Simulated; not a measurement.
A nudged elastic band was laid between two geometries of C2H11NOSi2 (17 atoms, charge 0, multiplicity 1).

Theory: RKS BHLYP-D4/6-31G*.

```
movable images  : 5
climbing image  : yes
spring          : 5.0 eV/Å²
optimiser       : quadratic models (default)
start path      : IDPP
force threshold : 0.05 eV/Å
iteration limit : 51
end points      : relaxed
```

Initial state:

```xyz
17
Properties=species:S:1:pos:R:3
C -0.529 -1.563 0.547
N 0.393 -0.535 0.060
Si 2.029 -0.639 0.616
Si -0.165 0.461 -1.249
C -1.471 1.623 -0.536
O -0.971 2.228 0.645
H -1.561 -1.220 0.497
H -0.458 -2.485 -0.029
H -0.326 -1.802 1.590
H 2.771 0.534 0.127
H 2.709 -1.873 0.156
H 2.038 -0.671 2.095
H 0.987 1.224 -1.760
H -0.747 -0.361 -2.337
H -2.421 1.115 -0.345
H -1.692 2.430 -1.230
H -0.606 1.532 1.195
```

Final state:

```xyz
17
Properties=species:S:1:pos:R:3
C -0.564 -1.578 0.462
N 0.361 -0.557 -0.037
Si 2.041 -0.812 0.293
Si -0.277 0.597 -1.168
C -1.416 1.747 -0.195
O -0.746 2.199 0.971
H -0.591 -2.457 -0.181
H -0.280 -1.900 1.462
H -1.577 -1.187 0.531
H 2.798 0.362 -0.169
H 2.574 -2.024 -0.370
H 2.227 -0.998 1.749
H 0.856 1.346 -1.735
H -1.030 -0.074 -2.255
H -2.369 1.273 0.058
H -1.662 2.632 -0.777
H -0.364 1.432 1.401
```

Question: Which bonds break or form, and what moves?

Answer: No bond is made or broken. The dihedral H8–C1–N2–Si3 goes from -82 to 41°. The two ends are copies of one structure, up to a mirror image or an exchange of like atoms.

Question: Give the energies along the band, and the barrier.

Answer: It converged. The highest image is number 4 of 0 to 6, 0.016 eV above the ends, which have the same energy within 2 meV. A vibrational analysis at the climbing image gives one clearly imaginary mode, 105i cm⁻¹: a first-order saddle point.

```
image  path coordinate (Å)  energy (eV)  dihedral H8–C1–N2–Si3 (°)
    0                 0.00        0.000                        -82
    1                 0.62        0.003                        -65
    2                 1.25        0.009                        -47
    3                 1.87        0.014                        -27
    4                 2.50        0.016                         -4
    5                 3.12        0.007                         20
    6                 3.74        0.000                         41
```

Question: What is the geometry of the highest image?

Answer: 
```xyz
17
Properties=species:S:1:pos:R:3
C -0.594 -1.566 0.420
N 0.356 -0.592 -0.125
Si 2.034 -0.860 0.190
Si -0.314 0.636 -1.152
C -1.372 1.765 -0.070
O -0.628 2.170 1.070
H -1.214 -1.998 -0.364
H -0.077 -2.389 0.908
H -1.252 -1.117 1.163
H 2.799 0.284 -0.334
H 2.528 -2.111 -0.430
H 2.262 -0.988 1.647
H 0.801 1.389 -1.751
H -1.148 0.024 -2.215
H -2.314 1.292 0.223
H -1.641 2.674 -0.602
H -0.245 1.385 1.464
```

Question: What are the harmonic wavenumbers there?

Answer: 105i, 37, 72, 102, 151, 204, 235, 275, 339, 402, 560, 583, 685, 710, 739, 792, 855, 940, 975, 981, 989, 1012, 1053, 1107, 1168, 1195, 1209, 1279, 1359, 1458, 1553, 1559, 1579, 1596, 2287, 2294, 2308, 2347, 2362, 3089, 3121, 3179, 3187, 3199, 3909 cm⁻¹.

The run took 2.8 min on 2 threads of AMD EPYC 7B13 (Zen 3), on a shared host, peak memory 0.35 GiB.
